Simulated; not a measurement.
Reactions of C2H7PSi, SMILES `P[SiH]1CC1`.

Program: an electronic-structure code. Geometries: PBE0-D4/def2-TZVP. ΔE: electronic, gas phase. CBS: MP2 limit from def2 TZ/QZ plus the TZ coupled-cluster correction, frozen cores. This one scheme is used for every species. DFT in def2-TZVPP. def2 core potentials past Kr. For Sn outer-core shells are correlated without core-valence functions, which leaves a few kJ/mol of doubt a bond. One conformer a species, not always the lowest. Close contacts that the SMILES don't draw, and that count in the energies: H···Al 1.98 Å in `[PH2][Al]1[BH][CH2]1`.

```
                                                                   reaction  B2PLYP (kJ/mol)  PBE-D4 (kJ/mol)  CCSD/CBS(def2) (kJ/mol)
                      `P[SiH]1CC1` + `BC[SiH3]` → `BC[SiH]1CC1` + `[SiH3]P`                5               -6                        5
                  `P[SiH]1CC1` + `C1N[SiH2]1` → `P[SiH]1CN1` + `C1C[SiH2]1`                2                2                        2
`P[SiH]1CC1` + `[F][Al]1[BH][CH2]1` → `[PH2][Al]1[BH][CH2]1` + `F[SiH]1CC1`               28               30                       27
          `P[SiH]1CC1` + `[F][SnH2][SH]` → `F[SiH]1CC1` + `[PH2][SnH2][SH]`              -76              -61                      -80
```

(1) Give the CCSD(T)/CBS values in the same order. (An estimate is asked.)

Largest T1 diagnostic: 0.015, for `[PH2][Al]1[BH][CH2]1`.

Results:

(1) The calculation gave: 2, 2, 28, -76 kJ/mol.

Wall times of runs on species here (6 to 14 atoms): PBE-D4/def2-TZVPP single point (12 runs), 1.7 to 4.1 s each; PBE0-D4/def2-TZVP vibrational analysis (12 runs), 50 s to 4.2 min each. They ran on 2 to 4 threads of various AMD EPYC, Arm Neoverse and Intel Xeon processors (where recorded). Some hosts were shared with other jobs. The program was a development build.
